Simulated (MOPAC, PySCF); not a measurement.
TeB11H11, neutral singlet in the gas phase. In the def2 sets core potentials replace the inner electrons of Te. The geometry has C5v symmetry (within 0.05 Å) and had no frequency check at the DFT level, so a distortion to lower symmetry isn't ruled out.

Z-matrix (Å, degrees):
```
B
H 1 1.2000
B 1 1.7797 2 121.18
H 3 1.2006 1 123.58 2 0.00
B 3 1.7595 4 117.01 1 -142.05
H 5 1.1996 3 125.77 4 -2.11
B 5 1.7595 6 125.77 3 -77.64
H 7 1.2006 5 117.01 6 2.12
B 7 1.7594 8 117.01 5 75.91
H 9 1.1996 7 125.78 8 -2.12
B 9 1.7594 10 125.78 7 -77.65
H 11 1.2006 9 117.01 10 2.12
B 11 1.7595 12 117.01 9 75.91
H 13 1.1996 11 125.77 12 -2.12
B 13 1.7595 14 125.77 11 -77.64
H 15 1.2006 13 117.01 14 2.11
B 3 1.7596 4 117.01 5 -75.90
H 17 1.1996 3 125.77 4 2.11
B 17 1.7594 18 125.77 3 77.65
H 19 1.2006 17 117.01 18 -2.12
B 19 1.7594 20 117.01 17 -75.90
H 21 1.1996 19 125.77 20 2.12
Te 13 2.3013 14 108.33 11 141.18
```
Charge 0, spin multiplicity 1.

All levels are single points at this geometry (PBE0-D3(BJ)/def2-SVP); Pople sets use spherical d functions. Orbital energies aren't observables, and empty levels follow the basis.

| level | HOMO (eV) | LUMO (eV) | gap (eV) | dipole (D) | vertical IE, Delta-SCF (eV) |
|---|---|---|---|---|---|
| B3LYP-D3(BJ)/def2-SVPD in PySCF | -8.67 | -2.64 | 6.04 | 5.60 | 10.36 |
| PBE-D3(BJ)/def2-SVPD in PySCF | -7.62 | -3.22 | 4.40 | 5.50 | – |
| ωB97X-D3(BJ)/def2-SVPD in PySCF | -11.21 | -0.65 | 10.56 | 5.88 | 10.80 |
| B3LYP/6-31G* (LANL2DZ on Te) in PySCF | -8.51 | -2.41 | 6.10 | 5.26 | 10.25 |
| PBE/6-31G* (LANL2DZ on Te) in PySCF | -7.46 | -3.00 | 4.46 | 5.13 | – |
| HF/6-31G* (LANL2DZ on Te) in PySCF | -11.10 | 0.77 | 11.87 | 5.44 | – |
| AM1 in MOPAC | -9.87 | -1.15 | 8.72 | 4.03 | – |
| PM3 in MOPAC | -10.40 | -4.16 | 6.25 | 8.31 | – |
| PM6 in MOPAC | -10.71 | -2.71 | 8.00 | 3.23 | – |
| PM7 in MOPAC | -11.48 | -3.39 | 8.09 | 6.14 | – |
